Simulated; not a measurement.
Relaxation of Cu(CNMe)Cl (C2H3ClCuN) with RKS r2SCAN-D4/def2-SVP.

```sh
$ dft run in.yaml --threads 4 --pin off --events-out ev --progress --plain --max-ram 3916MiB
```

```yaml
crystal:
  periodic: [false, false, false]
  atoms:
    - {symbol: Cu, position_ang: [-0.009480, 0.010830, -2.640000]}
    - {symbol: C, position_ang: [-0.005920, 0.005980, -0.855220]}
    - {symbol: N, position_ang: [0.004580, -0.004210, 0.307510]}
    - {symbol: C, position_ang: [0.004900, -0.007150, 1.694250]}
    - {symbol: H, position_ang: [0.287950, 0.981620, 2.059270]}
    - {symbol: H, position_ang: [0.720990, -0.747510, 2.055090]}
    - {symbol: H, position_ang: [-0.993170, -0.258250, 2.057070]}
    - {symbol: Cl, position_ang: [-0.009850, 0.018690, -4.677980]}
basis:
  gaussian: {orbitals: def2-SVP}
hamiltonian: {xc: r2scan, dispersion: d4}
scf: {omitted_lower_state_checks: [starts]}
output: {orbitals: {seedname: orbitals}}
relax: {f_tol: 0.02, max_steps: 100}
```

Hardware: 4 threads of Arm Neoverse V1 on a shared host. Wall time 15 s.

Positions (Å) and forces (eV/Å) at steps 1, 2, 3, 4, 5 of 5:

```xyz
8
step=1 energy=-60761.6125 eV
Cu   -0.009    0.011   -2.640   -0.005    0.007    0.794
C    -0.006    0.006   -0.855    0.009   -0.011   -1.367
N     0.005   -0.004    0.308   -0.014    0.010    0.481
C     0.005   -0.007    1.694    0.015   -0.008    0.264
H     0.288    0.982    2.059    0.074    0.261    0.231
H     0.721   -0.748    2.055    0.187   -0.194    0.232
H    -0.993   -0.258    2.057   -0.267   -0.067    0.231
Cl   -0.010    0.019   -4.678    0.000    0.001   -0.867
8
step=2 energy=-60761.6580 eV
Cu   -0.010    0.012   -2.655   -0.003    0.006    0.044
C    -0.005    0.006   -0.869    0.018   -0.016    0.025
N     0.005   -0.004    0.307   -0.020    0.016   -0.300
C     0.005   -0.007    1.707    0.008   -0.005    0.139
H     0.289    0.984    2.086    0.022    0.077    0.043
H     0.723   -0.749    2.082    0.055   -0.057    0.043
H    -0.996   -0.259    2.083   -0.078   -0.020    0.044
Cl   -0.010    0.019   -4.742    0.000   -0.001   -0.037
8
step=3 energy=-60761.6592 eV
Cu   -0.009    0.012   -2.657   -0.002    0.003    0.001
C    -0.005    0.005   -0.871    0.015   -0.013   -0.013
N     0.004   -0.004    0.303   -0.017    0.013   -0.047
C     0.005   -0.007    1.709    0.006   -0.004    0.076
H     0.289    0.986    2.090    0.001    0.004   -0.007
H     0.724   -0.751    2.086    0.003   -0.003   -0.007
H    -0.997   -0.259    2.088   -0.004   -0.001   -0.007
Cl   -0.010    0.019   -4.747   -0.001    0.000    0.004
8
step=4 energy=-60761.6593 eV
Cu   -0.009    0.012   -2.658   -0.002    0.002    0.001
C    -0.005    0.005   -0.872    0.013   -0.010    0.003
N     0.004   -0.004    0.303   -0.015    0.012   -0.014
C     0.005   -0.007    1.710    0.005   -0.004    0.027
H     0.289    0.986    2.090   -0.001   -0.002   -0.006
H     0.724   -0.751    2.086   -0.002    0.002   -0.006
H    -0.998   -0.259    2.088    0.003    0.001   -0.006
Cl   -0.011    0.019   -4.747   -0.001    0.000    0.002
8
step=5 energy=-60761.6593 eV
Cu   -0.007    0.011   -2.657    0.000    0.000   -0.001
C    -0.002    0.003   -0.872    0.000    0.000    0.000
N     0.001   -0.002    0.303    0.000    0.000    0.002
C     0.004   -0.007    1.711    0.000    0.000    0.000
H     0.289    0.986    2.091    0.000    0.000    0.000
H     0.724   -0.751    2.083    0.000    0.000    0.000
H    -0.998   -0.260    2.089    0.000    0.000    0.000
Cl   -0.012    0.019   -4.747    0.000    0.000    0.000
```
